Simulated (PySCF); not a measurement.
**Heteronuclear NMR**

Geometry (Å), atoms numbered from 1 in this order:
```xyz
22

C     2.2945    0.7440    1.0154
C     2.1035   -0.3625    0.3247
C     1.8137   -0.3825   -1.1473
F     2.5761   -1.3439   -1.7593
F     2.1923    0.7851   -1.7478
C     0.3349   -0.6572   -1.4580
C    -0.5291    0.3904   -0.8319
C    -1.4126    0.2095    0.1427
C    -2.2154    1.3400    0.7098
C    -1.6935   -1.1382    0.7594
F    -0.5474   -1.7379    1.2381
H     2.4785    0.7178    2.0747
H     2.2793    1.7135    0.5460
H     2.1146   -1.3429    0.7750
H     0.2222   -0.6305   -2.5459
H     0.1049   -1.6585   -1.0986
H    -0.3739    1.3874   -1.2216
H    -3.2807    1.1275    0.6265
H    -2.0010    2.2677    0.1880
H    -1.9816    1.4703    1.7658
H    -2.1216   -1.8347    0.0283
H    -2.3681   -1.0451    1.6150
```

- NMR shieldings at PBE0/pcSseg-1/GIAO
- coordinates at the GFN2-xTB level
- run in PySCF 2.14
- non-relativistic, rapidly exchanging positions averaged, gas phase, one computed conformer

**Question.** Predict the 19F NMR data.

**Answer.** 
| atoms | environment | σ (ppm) | δ (ppm) |
| --- | --- | --- | --- |
| F4/F5 | fluorine of a CF2 group | 292.5 | -103.3 |
| F11 | fluorine on an sp3 carbon | 414.4 | -213.3 |

Shieldings were converted by a linear fit to measured shifts: 19F (scatter 6.0 ppm rms, 7.0 ppm with the 5 outliers that the fit left out vs CFCl3, solution or neat liquid, with a term for F on sp3 carbon). Occasional misses reach two or three times the rms, and more in compound classes unlike the fitted ones.

On a 500 MHz spectrometer 19F resonates near 470.5 MHz, so 1 ppm is 470.5 Hz.

Time and hardware: the PBE0/pcSseg-1 NMR shielding run behind this (22 atoms in its input) took 45 s of wall time on one thread (processor not recorded).
